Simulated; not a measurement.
Question: Fr29+, configuration [Kr] 4d10 4f12. All-electron calculation, Dirac Kohn-Sham, BLYP, spin-unpolarised, spherical densities, finite nucleus; open shells are shared between the two j in proportion to 2j + 1; Fermi nuclear charge, rms radius 5.6951 fm. Program: a radial shooting solver on a logarithmic mesh with Libxc functionals. Some entries of the table are withheld. Estimate them.

orbital,occ.,eigenvalue (eV),r(max) (bohr),<r^2> (bohr^2)
1s1/2,2,-101995.4,0.008954,0.0003058
2s1/2,2,-19352.06,0.05276,0.004543
2p1/2,2,-18674.42,0.03814,0.003162
2p3/2,4,-15762.39,0.04644,0.004333
3s1/2,2,-5409.606,0.1485,0.02929
3p1/2,2,-5099.666,0.1378,0.02643
3p3/2,4,-4436.408,0.1544,0.03259
3d3/2,4,-3931.781,0.1192,0.02461
3d5/2,6,-3793.217,0.1237,0.02626
4s1/2,2,-1917.120,0.3297,0.1342
4p1/2,2,-1778.826,(1),(2)
4p3/2,4,-1603.814,(3),(4)
4d3/2,4,-1379.279,(5),0.1589
4d5/2,6,-1345.687,(6),0.1668
4f5/2,5.14286,(7),0.3014,0.1552
4f7/2,6.85714,(8),0.3052,0.1587

Answer: 
(1) 4p1/2 r(max) (bohr): 0.3258
(2) 4p1/2 <r^2> (bohr^2): 0.1341
(3) 4p3/2 r(max) (bohr): 0.3575
(4) 4p3/2 <r^2> (bohr^2): 0.1602
(5) 4d3/2 r(max) (bohr): 0.3450
(6) 4d5/2 r(max) (bohr): 0.3541
(7) 4f5/2 eigenvalue (eV): -1053.542
(8) 4f7/2 eigenvalue (eV): -1044.723

Timing: the run behind this took 0.11 s of wall time on one thread (processor not recorded).
